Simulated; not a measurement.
Cost and result for the atomization energy of CH6BBrSi (`CB([SiH3])Br`) (10 atoms, 9 bonds).

```xyz
10

C     1.2819   -0.7557    0.5829
B    -0.0905   -0.0354    0.6247
Si   -1.0663    0.7234   -0.9750
Br   -0.9988    0.1610    2.3080
H     1.9771   -0.2606   -0.1024
H     1.1064   -1.7480    0.1409
H     1.7569   -0.9015    1.5538
H    -2.4710    0.2342   -1.0146
H    -0.4026    0.3741   -2.2625
H    -1.0930    2.2086   -0.8557
```

Total charge 0; spin multiplicity 1. Correlated methods include outer-core shells of Br, which these sets cover unevenly. Scalar relativity is left out up to krypton. Geometry: relaxed with PBE0-D4/def2-TZVP. Program: an electronic-structure code. All runs use 4 threads of an AMD EPYC 9R45 on a shared host. Times are those of one run each, without the atoms' runs, and a repeat can differ threefold. Electronic energies, without spin–orbit coupling; frozen cores. CCSD(T)/CBS adds CCSD(T) − MP2 in def2-TZVPP to the MP2 limit, and its time is that of the two runs behind it. T1 = 0.011. With those shells the extrapolation isn't a true limit. B3LYP takes the VWN-RPA correlation (the form of Gaussian; ORCA's B3LYP/G).

CCSD(T)/CBS is a level of theory with its own doubt, some kJ/mol a heavy atom from the limit and from the frozen cores, so smaller differences don't rank the functionals.

```csv
level,functions,wall time,atomization (kJ/mol),difference from CCSD(T)/CBS,per bond
PBE-D4/def2-TZVPP (with forces),236,0.9 s,3371.6,28.6,3.2
PBE0-D4/def2-TZVPP,236,1.1 s,3350.6,7.6,0.8
BHLYP-D4/def2-TZVPP,236,1.1 s,3296.0,-47.0,-5.2
r2SCAN-D4/def2-TZVPP (with forces),236,1.4 s,3366.3,23.3,2.6
r2SCANh-D4/def2-TZVPP,236,1.6 s,3355.0,12.0,1.3
B3LYP-D4/def2-TZVPP (with forces),236,1.6 s,3344.1,1.1,0.1
CCSD(T)/def2-SVP,108,1.9 s,3181.2,-161.8,-18.0
ωB97X-V/def2-TZVPP,236,2.5 s,3355.6,12.6,1.4
B97M-V/def2-TZVPP,236,2.6 s,3366.5,23.5,2.6
ωB97M-V/def2-TZVPP (with forces),236,3.5 s,3345.9,2.9,0.3
MP2/def2-QZVPP,453,7 s,3332.3,-10.7,-1.2
CCSD(T)/def2-TZVPP,236,34 s,3266.1,-76.9,-8.5
CCSD(T)/CBS(def2),–,41 s,3343.0,0.0,0.0
```

From PBE to PBE0 (25 % exact exchange), in def2-TZVPP and without D4, the atomization energy moves by −17.9 kJ/mol: exact exchange takes away binding that semilocal exchange gives to molecules. At CCSD(T), def2-SVP lies −161.8 kJ/mol from the extrapolated value and def2-TZVPP −76.9 kJ/mol: correlation converges slowly with the basis, and small sets miss more of it in the bonded molecule than in its fragments. Leaving LDA and LC-ωPBE aside and taking each functional with its dispersion term where it has one, the values spread over 75.6 kJ/mol, from BHLYP-D4 to PBE-D4. LDA lies +394.5 kJ/mol from PBE without D4, its usual overbinding.
